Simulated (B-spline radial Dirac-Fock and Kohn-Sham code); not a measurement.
Ac⁶⁶⁺: L3-M23M23 lines in intermediate coupling

System: the Ac⁶⁶⁺ ion, configuration [Ar] 3d5.

Input file task.json (cfg lists n, l and occupation; rrms is the nuclear radius in fm):

```json
{"items": [{
  "Z": 89,
  "q": 66,
  "cfg": [[1, 0, 2], [2, 0, 2], [2, 1, 6], [3, 0, 2], [3, 1, 6], [3, 2, 5]],
  "A": 227,
  "rrms": 5.6697,
  "do": ["binding", "quiet", "double"]
}]}
```

Launch: `python xray_run.py task.json out`

Calculated with a radial atomic solver, using Dirac-Fock energy differences between relaxed states, corrected for Breit and QED terms. The two-hole levels come from diagonalising the Coulomb interaction among the jj configurations; intensities are independent-particle Coulomb rates. Kinetic energies are from the vacuum level. No correlation. Open outer shells are spectators and are not coupled to the holes.

| kinetic energy (eV) | J | leading jj holes (weight) | leading LS term (weight) |
| --- | --- | --- | --- |
| 2483.0 | 0 | M2M2 (1.00) | ³P0 (0.65) |
| 3318.9 | 2 | M2M3 (1.00) | ¹D2 (0.68) |
| 3331.5 | 1 | M2M3 (1.00) | ³P1 (1.00) |
| 4129.8 | 0 | M3M3 (1.00) | ¹S0 (0.65) |
| 4155.0 | 2 | M3M3 (1.00) | ³P2 (0.68) |

The intensity is shared as follows: 4155.0 eV 41.1 %, 3318.9 eV 32.0 %, 3331.5 eV 14.1 %, 4129.8 eV 12.8 %, 2483.0 eV 0.0 %.

The strongest line, by its leading LS label ³P2, lies at 4155.0 eV. The mean weight of the leading component is 1.00 in jj and 0.73 in LS coupling, so jj labels describe these levels better.
